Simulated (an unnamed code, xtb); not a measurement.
One start relaxed at several levels (xtb for GFN2-xTB, else the unnamed code in def2-TZVP; correlated levels with the program's default frozen cores; the unnamed code runs restricted): H4SSi2, drawn as [SiH2]1[SiH2]S1.

```xyz
7

Si     0.0549     0.7663    -0.7948
Si     0.1409    -0.7331     0.8153
S     -1.7232    -0.2932    -0.1809
H      0.0648     2.1649    -0.3409
H      0.5644     0.3091    -2.0962
H      0.1992    -0.1789     2.1761
H      0.6990    -2.0351     0.4212
```
Charge 0, spin multiplicity 1.

MP2 started from a stationary point reached with PBE/def2-TZVP. Bonds are judged by distance (1.2 times the sum of covalent radii, 1.32 for bridging hydrogen, 1.5 where pieces are held stiffly; atoms across a flat four-ring of two O, N, S or halogen bridges, and doubly bridged s-block atoms, are not joined).

```tsv
level	first stationary point	lowering from it (kcal/mol)	final structure	point group	Si–Si bonds (Å)	S–Si bonds (Å)	Si–H bonds (Å)	lowest mode (cm⁻¹)	rough cost (core-s, shared machine)
GFN2-xTB	minimum	0.0	same bonds	C2v	2.276	2.192	1.454	262	-
PBE	minimum	0.0	same bonds	C2v	2.257	2.169	1.492	372	60
PBE0	minimum	0.0	same bonds	C2v	2.244	2.152	1.482	395	200
MP2	minimum	0.0	same bonds	C2v	…	…	…	…	200 (from a pre-relaxed start)
```

**Question.** Estimate the withheld MP2 entries.

**Answer.** 
- MP2, Si–Si bonds (Å): 2.248
- MP2, S–Si bonds (Å): 2.159
- MP2, Si–H bonds (Å): 1.474
- MP2, lowest mode (cm⁻¹): 393

GFN2-xTB: Another start of this set ends 8.40 kcal/mol lower at this level ([SiH3][SiH]=S; Cs).
